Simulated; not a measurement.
Input (RI-MP2/def2-QZVPPD):
A basis named .json is the Basis Set Exchange file of that set.

Input:
```yaml
crystal:
  periodic: [false, false, false]
  atoms:
    - {symbol: C, position_ang: [-0.62794851, 0.14455976, 0.02211786]}
    - {symbol: N, position_ang: [0.49295516, -0.32648534, -0.03155171]}
    - {symbol: H, position_ang: [-1.02369726, 1.16622664, 0.09804423]}
    - {symbol: H, position_ang: [1.34070217, 0.25181215, -0.00988943]}
basis:
  gaussian:
    orbitals: def2-QZVPPD.json
    fitting: {mean_field: def2-universal-jkfit, correlation: def2-QZVPPD-RIFIT.json}
magnetization: {spin_polarized: true, initial_magnetization: 1}
correlation: {method: mp2, electrons: outside_noble_gas}
```

Output:

```
Functional definition: HF
integrals: 0.10 GiB planned
188 factors; integrals over basis functions are off by at most 1.6e0 eV
444 factors; integrals over basis functions are off by at most 5.0e-1 eV
mean field: 0.36 GiB planned
mean field evaluation 1: about -2540.6725 eV, gradient 1.9e1 eV
mean field evaluation 2: about -2541.9324 eV, gradient 1.1e1 eV
mean field evaluation 4: about -2542.5435 eV, gradient 1.2e0 eV
mean field evaluation 8: about -2542.6031 eV, gradient 3.1e-1 eV
mean field evaluation 16: about -2542.6094 eV, gradient 5.9e-1 eV
mean field -2542.61927236 eV, -93.4395348099 hartree, gradient 1.8e-6 eV, S^2 0.823351; 2 other end points of the search recorded, 0 dependent functions left out
2 core orbitals not correlated
reference -2542.61927236 eV, -93.4395348099 hartree; 6, 5 occupied and 184, 185 virtual orbitals, 444 factors
second order -9.67210464 eV of doubles, -0.00000000 eV of singles
Total energy: -2552.29137699 eV, -93.7949780993 hartree
```
